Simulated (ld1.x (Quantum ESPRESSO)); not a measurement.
# Transferability test, TM potential for magnesium

- Element: magnesium
- Generator: ld1.x (Quantum ESPRESSO) 7.5
- Type: norm-conserving Troullier–Martins (Kleinman–Bylander form)
- Functional: PBE
- Relativity: scalar-relativistic
- Frozen core: [He] 2s2
- Valence charge: 8
- Reference configuration: 2p6 3s1 3p1
- Partial waves: 3s (bound): rc 2.40 bohr; 2p (bound): rc 0.95 bohr; 3d channel at -0.15 Ry: rc 2.50 bohr
- Local potential: all-electron potential smoothed inside 1.00 bohr (lloc = -1)
- Core correction: none

Occupied shells without a wave of their own: 3p. They enter only through the test configuration that unscreens the potential.

Energies are relative to the spin-unpolarised reference configuration 2p6 3s1 3p1; without spin polarisation the order of configurations can differ from experiment. Not all tests gave a result: 1 of 7 tests not solved or not reliable. Left out of the table: 2p5 3s2 3p0 (solver errors, printed error -17.1 eV).

```json
{"valence configuration": "2p6 3s2 3p0", "charge": "0", "ΔE all-electron (eV)": "-3.491", "error AE − PS (meV)": "+14"}
{"valence configuration": "2p6 3s1 3p0", "charge": "+1", "ΔE all-electron (eV)": "4.469", "error AE − PS (meV)": "+28"}
{"valence configuration": "2p6 3s0 3p0", "charge": "+2", "ΔE all-electron (eV)": "19.495", "error AE − PS (meV)": "+92"}
{"valence configuration": "2p6 3s0 3p1", "charge": "+1", "ΔE all-electron (eV)": "8.837", "error AE − PS (meV)": "+8.9"}
{"valence configuration": "2p6 3s1.5 3p0", "charge": "+0.5", "ΔE all-electron (eV)": "-0.347", "error AE − PS (meV)": "+21"}
{"valence configuration": "2p6 3s0 3p2", "charge": "0", "ΔE all-electron (eV)": "3.692", "error AE − PS (meV)": "-18"}
```

Note: ghost state, extra bound levels that the all-electron valence spectrum of the same l lacks: s at -18.5 eV. A true bound ghost makes a file unfit for plane-wave use.

Timing: the run behind this needed 1.4 s of wall time on one thread (processor not recorded).
